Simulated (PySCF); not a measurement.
Isomers C5H15NSi3:

A. `[C@@]1(C(=C)C)(N([SiH3])[SiH3])C[SiH2]1`
B. SMILES C/C=C\[Si@@H]1CC[SiH2][SiH2]N1
C. `C#C[C@@](C)([SiH2]C)N([SiH3])[SiH3]`

Spectrum 1. 13C{1H} NMR (computed): δ 154.6 (C), 114.7 (CH2), 50.9 (C), 26.2 (CH3), 9.2 (CH2).

Spectrum 2. 13C{1H} NMR (computed): δ 92.3 (C), 85.8 (CH), 42.5 (C), 30.4 (CH3), -7.5 (CH3).

Spectrum 3. 13C{1H} NMR (computed): δ 154.0 (CH), 133.7 (CH), 24.1 (CH3), 13.4 (CH2), 5.9 (CH2).

[PySCF 2.14: geometry: GFN2-xTB; NMR shieldings at PBE0/pcSseg-1/GIAO; equivalent nuclei averaged; no solvent; no relativistic terms; a single conformation]

References, each an isolated molecule treated in the same way: 13C (σ = 186.93 ppm) vs TMS. Shifts are as computed. Against solution values, carbons near 30 ppm lie about +3 ppm off and those near 130 ppm about +5 ppm. Of 1309 compounds with measured shifts, 239 miss one by over three times the rms of a fit or turn the order of signals round; such compounds aren't used in these exercises.

**Question.** Which spectrum belongs to which compound?

**Answer.** 1–A, 2–C, 3–B.

- Spectrum 1 (A): 5 13C signals; δC 154.6 is a fully substituted alkene carbon; δC 114.7 is a terminal =CH2 carbon.
- Spectrum 2 (C): 5 13C signals; δC 92.3 is an alkyne carbon; δC 85.8 is a terminal alkyne carbon.
- Spectrum 3 (B): 5 13C signals; δC 154.0 is an alkene CH; δC 133.7 is an alkene CH.

Time and hardware: 3 timed runs behind this (PBE0/pcSseg-1 NMR shielding; inputs of 24 atoms) took 67 s to 2.8 min of wall time each, on one thread of various Arm Neoverse and Intel Xeon processors. The hosts were shared with other jobs, which can slow a run.
